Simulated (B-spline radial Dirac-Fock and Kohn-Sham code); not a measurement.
**How the binding energies of Np add up**

System: atomic neptunium, [Rn] 5f4 7s2 7p1 (not the ground configuration); nuclear rms radius 5.7436 fm (A = 237).

These are calculated numbers from a radial atomic solver; the model is ΔSCF Dirac-Fock with Breit, self-energy and vacuum polarisation, finite nucleus, configuration average. The model has no electron correlation. Energies are counted from the vacuum level.

All terms are in eV, carry their sign (relaxation lowers the binding energy) and add up to the binding energy; ⟨r⟩ is the mean radius of the orbital in the initial state.

```
  subshell  −ε (Koopmans)  relaxation    Breit  self-energy  vacuum polarisation  binding energy  ⟨r⟩ (bohr)
    K (1s)       119544.3     -107.21  -498.36      -356.60                90.51        118672.6       0.013
   L1 (2s)        22612.9      -64.88   -62.10       -58.68                14.38         22441.7       0.056
L2 (2p1/2)        21786.6      -70.78  -102.80        -5.40                 1.74         21609.4       0.045
L3 (2p3/2)        17743.1      -64.50   -54.44        -5.37                -0.43         17618.4       0.055
   M1 (3s)         5817.2      -37.54   -12.28       -13.78                 3.37          5757.0       0.145
M2 (3p1/2)         5442.1      -39.17   -20.77        -1.61                 0.45          5381.0       0.136
M3 (3p3/2)         4498.3      -35.70   -10.21        -1.41                -0.14          4450.9       0.154
M4 (3d3/2)         3908.7      -39.46    -9.03         0.89                -0.15          3861.0       0.133
M5 (3d5/2)         3719.8      -38.33    -5.93         0.41                -0.14          3675.8       0.139
   N1 (4s)         1541.0      -18.36    -2.79        -3.66                 0.90          1517.1       0.314
N2 (4p1/2)         1370.2      -18.54    -4.85        -0.34                 0.11          1346.6       0.313
N3 (4p3/2)         1119.7      -16.72    -2.01        -0.30                -0.05          1100.7       0.348
N4 (4d3/2)          847.1      -17.02    -1.47         0.28                -0.05           828.9       0.345
N5 (4d5/2)          800.9      -16.48    -0.72         0.17                -0.05           783.8       0.355
N6 (4f5/2)          441.5      -17.33     0.03         0.25                -0.04           424.4       0.344
N7 (4f7/2)          429.5      -17.05     0.36         0.21                -0.04           413.0       0.349
   O1 (5s)          361.7       -8.29    -0.58        -0.88                 0.22           352.2       0.658
O2 (5p1/2)          292.4       -8.00    -1.01        -0.04                 0.02           283.4       0.684
O3 (5p3/2)          232.7       -7.08    -0.33        -0.03                -0.02           225.2       0.759
O4 (5d3/2)          127.8       -6.27    -0.14         0.09                -0.02           121.5       0.849
O5 (5d5/2)          118.7       -6.00     0.00         0.07                -0.02           112.7       0.877
 O6,7 (5f)          12.94       -3.41     0.11         0.05                -0.01            9.68       1.366
   P1 (6s)          63.17       -2.63    -0.10        -0.17                 0.04           60.32       1.457
P2 (6p1/2)          40.56       -2.43    -0.15         0.01                 0.00           37.99       1.612
P3 (6p3/2)          29.90       -1.96    -0.03         0.01                -0.01           27.92       1.841
   Q1 (7s)           7.17       -0.34    -0.01        -0.02                 0.00            6.81       4.019
 Q2,3 (7p)           3.70       -0.11     0.00         0.01                 0.00            3.60       5.893
```

For the deepest level, K (1s), the Breit terms make up -0.420 % of the binding energy, QED -0.224 % and orbital relaxation -0.090 %.

Spin-orbit splittings: 2p 3991.0 eV, 3p 930.2 eV, 3d 185.2 eV, 4p 246.0 eV, 4d 45.08 eV, 4f 11.43 eV, 5p 58.14 eV, 5d 8.73 eV.
